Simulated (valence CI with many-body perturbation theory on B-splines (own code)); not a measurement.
E1 line list for Ra⁵⁺

Method: valence CI with perturbative core correlation (CI+MBPT): five valence electrons over a frozen Dirac-Fock core [Xe] 4f14 5d10, radial functions for each j: 9 s, 9 p, 8 d, 6 f, 3 g, 1 h, with the one-electron correlation potential Σ1 (screened to all orders), the two-electron term Σ2, the three-electron term Σ3, Breit, model QED; selected single and double excitations, second order for the rest, scaled by the run's own slope (own B-spline code, finite nucleus).

Against measured spectra of neutral and singly charged lanthanides and actinides this method errs by a few hundred cm⁻¹ within a configuration and by up to about 5,000 between configurations. No measured spectrum was set against this ion. As an estimate, levels hold to about 250 cm⁻¹ or 0.2 % of their energy and the worst to 1 %, as in measured heavy ions of charge 2 to 7; those with d or f electrons hold less well. Core correlation moves these levels by up to 11000 cm⁻¹, and in measured spectra 5 to 20 % of such shifts remained as error; rates that hang on mixing are uncertain with them. Among the levels kept, up to 520 cm⁻¹ of a level comes from second order outside the variational space, and about a tenth of that is noise between levels of different J, which matters for small intervals.

Lines 51 to 100 of 204 in falling wavelength, among levels below 252210 cm⁻¹, chosen from the strongest by gf and those to the six lowest levels. Wavelengths and rates use the calculated energies, so an error of 400 cm⁻¹ moves a line at 421.2 nm by 1.7 % and its rate by three times that or more. Electric multipoles are in the length gauge, E1 and E2 with the static RPA response of the core. Weak lines are less certain than strong ones. Lines between different terms over intervals too small for the method are left out, as are lines whose strength nearly cancels. Where a level lies close to another of its J and parity, the split of strength between their lines is uncertain. The highest levels of a list are the least certain.

Levels are named by their leading jj configuration (3d3/2^4 stands for four electrons in 3d with j = 3/2), which in mixed levels can hold well under half, so a name can repeat and another be missing. Letters in brackets count levels of one name in rising energy.

```tsv
λ vac (nm)	Upper	Lower	A (s⁻¹)	S (a.u.)
421.2	(6s^2 6p1/2 6p3/2 6d3/2) J=5/2 [b]	(5f7/2 6s^2 6p1/2 6p3/2) J=5/2 [a]	4.16e+05	9.21e-02
420.6	(6s^2 6p1/2 6p3/2 6d5/2) J=3/2 [b]	(5f7/2 6s^2 6p1/2 6p3/2) J=3/2	2.29e+06	3.36e-01
419.0	(5f5/2 6s^2 6p1/2 6p3/2) J=3/2 [b]	(6s 6p1/2^2 6p3/2^2) J=1/2	1.03e+06	1.50e-01
409.6	(6s^2 6p1/2 6p3/2 6d5/2) J=5/2 [a]	(5f5/2 6s^2 6p1/2 6p3/2) J=7/2 [a]	5.00e+05	1.02e-01
408.6	(6s^2 6p1/2 6p3/2 6d3/2) J=1/2 [c]	(5f5/2 6s^2 6p1/2 6p3/2) J=1/2	5.22e+06	3.52e-01
396.6	(6s 6p1/2 6p3/2^3) J=3/2	(5f5/2 6s^2 6p1/2 6p3/2) J=5/2 [b]	2.90e+06	3.57e-01
386.3	(5f5/2 6s^2 6p1/2 6p3/2) J=1/2	(6s 6p1/2^2 6p3/2^2) J=1/2	2.76e+06	1.57e-01
377.4	(6s^2 6p1/2 6p3/2 6d3/2) J=1/2 [c]	(5f5/2 6s^2 6p1/2 6p3/2) J=3/2 [b]	7.40e+06	3.92e-01
375.8	(6s^2 6p1/2 6p3/2 6d3/2) J=5/2 [b]	(5f7/2 6s^2 6p1/2 6p3/2) J=7/2 [a]	1.19e+07	1.87e+00
375.6	(6s^2 6p1/2 6p3/2 6d5/2) J=5/2 [c]	(5f7/2 6s^2 6p1/2 6p3/2) J=5/2 [b]	6.38e+05	1.00e-01
354.5	(6s^2 6p1/2 6p3/2 6d3/2) J=3/2 [b]	(5f7/2 6s^2 6p1/2 6p3/2) J=5/2 [a]	2.20e+06	1.93e-01
351.1	(6s^2 6p1/2^2 6d5/2) J=5/2	(5f5/2 6s^2 6p1/2^2) J=5/2	9.89e+05	1.27e-01
349.3	(6s^2 6p1/2 6p3/2 7s) J=3/2	(5f7/2 6s^2 6p1/2 6p3/2) J=5/2 [b]	6.77e+05	5.70e-02
346.8	(6s^2 6p1/2 6p3/2 6d5/2) J=7/2 [b]	(5f7/2 6s^2 6p1/2 6p3/2) J=7/2 [b]	2.94e+06	4.84e-01
340.5	(5f5/2 6s^2 6p1/2 6p3/2) J=5/2 [b]	(6s^2 6p1/2^2 6d5/2) J=5/2	1.37e+06	1.60e-01
338.3	(5f7/2 6s^2 6p1/2 6p3/2) J=7/2 [b]	(6s^2 6p1/2^2 6d5/2) J=5/2	1.20e+06	1.83e-01
334.7	(6s 6p1/2 6p3/2^3) J=3/2	(5f7/2 6s^2 6p1/2 6p3/2) J=5/2 [a]	5.67e+06	4.19e-01
334.6	(6s^2 6p1/2 6p3/2 6d5/2) J=5/2 [b]	(5f7/2 6s^2 6p1/2 6p3/2) J=7/2 [b]	1.21e+06	1.35e-01
333.4	(5f7/2 6s^2 6p1/2 6p3/2) J=3/2	(6s 6p1/2^2 6p3/2^2) J=3/2	1.10e+06	8.08e-02
332.5	(6s^2 6p1/2 6p3/2 6d5/2) J=5/2 [b]	(5f5/2 6s^2 6p1/2 6p3/2) J=5/2 [b]	6.78e+05	7.37e-02
330.7	(6s^2 6p1/2 6p3/2 6d5/2) J=5/2 [c]	(5f5/2 6s^2 6p1/2 6p3/2) J=7/2 [b]	5.26e+06	5.64e-01
321.9	(5f7/2 6s^2 6p1/2 6p3/2) J=3/2	(6s 6p1/2^2 6p3/2^2) J=1/2	6.90e+05	4.54e-02
320.8	(6s^2 6p1/2 6p3/2 6d3/2) J=5/2 [b]	(5f5/2 6s^2 6p1/2 6p3/2) J=5/2 [a]	1.07e+06	1.05e-01
300.5	(6s 6p1/2 6p3/2^3) J=3/2	(5f5/2 6s^2 6p1/2 6p3/2) J=3/2 [a]	1.85e+06	9.93e-02
287.8	(6s^2 6p1/2 6p3/2 6d5/2) J=5/2 [b]	(5f7/2 6s^2 6p1/2 6p3/2) J=5/2 [a]	2.03e+06	1.44e-01
287.6	(6s^2 6p1/2 6p3/2 6d5/2) J=5/2 [c]	(5f5/2 6s^2 6p1/2 6p3/2) J=3/2 [b]	8.68e+05	6.11e-02
285.6	(6s^2 6p1/2 6p3/2 6d5/2) J=7/2 [b]	(5f7/2 6s^2 6p1/2 6p3/2) J=9/2 [b]	8.49e+05	7.81e-02
280.6	(6s^2 6p1/2 6p3/2 6d3/2) J=3/2 [b]	(5f5/2 6s^2 6p1/2 6p3/2) J=5/2 [a]	1.98e+06	8.62e-02
268.0	(6s 6p1/2 6p3/2^3) J=3/2	(5f5/2 6s^2 6p1/2 6p3/2) J=5/2 [a]	1.17e+06	4.46e-02
267.4	(5f7/2 6s^2 6p1/2 6p3/2) J=7/2 [a]	(6s 6p1/2^2 6p3/2^2) J=5/2	2.85e+06	2.15e-01
266.7	(6s^2 6p1/2 6p3/2 6d5/2) J=7/2 [b]	(5f7/2 6s^2 6p1/2 6p3/2) J=9/2 [a]	8.19e+05	6.13e-02
265.9	(6s^2 6p1/2 6p3/2 6d5/2) J=5/2 [b]	(5f7/2 6s^2 6p1/2 6p3/2) J=7/2 [a]	4.22e+06	2.35e-01
265.7	(6s^2 6p1/2 6p3/2 6d5/2) J=5/2 [c]	(5f7/2 6s^2 6p1/2 6p3/2) J=7/2 [b]	1.02e+07	5.68e-01
264.3	(6s^2 6p1/2 6p3/2 6d5/2) J=5/2 [c]	(5f5/2 6s^2 6p1/2 6p3/2) J=5/2 [b]	1.74e+06	9.53e-02
262.3	(6s 6p1/2^2 6p3/2^2) J=3/2	(5f5/2 6s^2 6p1/2^2) J=5/2	2.78e+06	9.91e-02
258.4	(6s^2 6p1/2 6p3/2 6d5/2) J=3/2 [b]	(5f7/2 6s^2 6p1/2 6p3/2) J=5/2 [a]	6.73e+06	2.29e-01
252.3	(5f7/2 6s^2 6p1/2 6p3/2) J=3/2	(6s^2 6p1/2^2 6d5/2) J=5/2	1.41e+06	4.46e-02
248.3	(5f7/2 6s^2 6p1/2 6p3/2) J=5/2 [a]	(6s 6p1/2^2 6p3/2^2) J=5/2	1.72e+06	7.82e-02
240.7	(6s^2 6p1/2^2 7p1/2) J=1/2	(6s^2 6p1/2^2 7s) J=1/2	3.48e+08	4.80e+00
235.3	(6s^2 6p1/2 6p3/2 6d5/2) J=5/2 [c]	(5f7/2 6s^2 6p1/2 6p3/2) J=5/2 [a]	2.91e+06	1.12e-01
222.5	(5f5/2 6s^2 6p1/2 6p3/2) J=5/2 [b]	(6s 6p1/2^2 6p3/2^2) J=5/2	1.31e+06	4.27e-02
221.6	(5f7/2 6s^2 6p1/2 6p3/2) J=7/2 [b]	(6s 6p1/2^2 6p3/2^2) J=5/2	8.30e+05	3.57e-02
221.2	(6s^2 6p1/2^2 6d3/2) J=3/2	(6s^2 6p3/2^3) J=3/2	4.90e+04	1.05e-03
220.4	(6s^2 6p1/2 6p3/2 6d5/2) J=5/2 [c]	(5f7/2 6s^2 6p1/2 6p3/2) J=7/2 [a]	1.13e+06	3.60e-02
207.4	(6s 6p1/2^2 6p3/2^2) J=5/2	(6s^2 6p3/2^3) J=3/2	1.37e+05	3.63e-03
200.3	(6s^2 6p1/2 6p3/2 6d5/2) J=5/2 [c]	(5f5/2 6s^2 6p1/2 6p3/2) J=5/2 [a]	1.10e+06	2.62e-02
192.1	(6s^2 6p1/2^2 7p1/2) J=1/2	(6s 6p1/2^2 6p3/2^2) J=3/2	3.18e+07	2.23e-01
190.4	(5f5/2 6s^2 6p1/2 6p3/2) J=7/2 [b]	(6s 6p1/2^2 6p3/2^2) J=5/2	1.47e+06	3.99e-02
188.3	(6s^2 6p1/2^2 7p1/2) J=1/2	(6s 6p1/2^2 6p3/2^2) J=1/2	7.01e+07	4.61e-01
178.1	(5f7/2 6s^2 6p1/2 6p3/2) J=5/2 [b]	(6s 6p1/2^2 6p3/2^2) J=5/2	1.38e+06	2.31e-02
```

Time and hardware: the run behind this took 14 min of wall time on one thread of Intel Xeon at 2.3 GHz. The host was shared with other jobs.
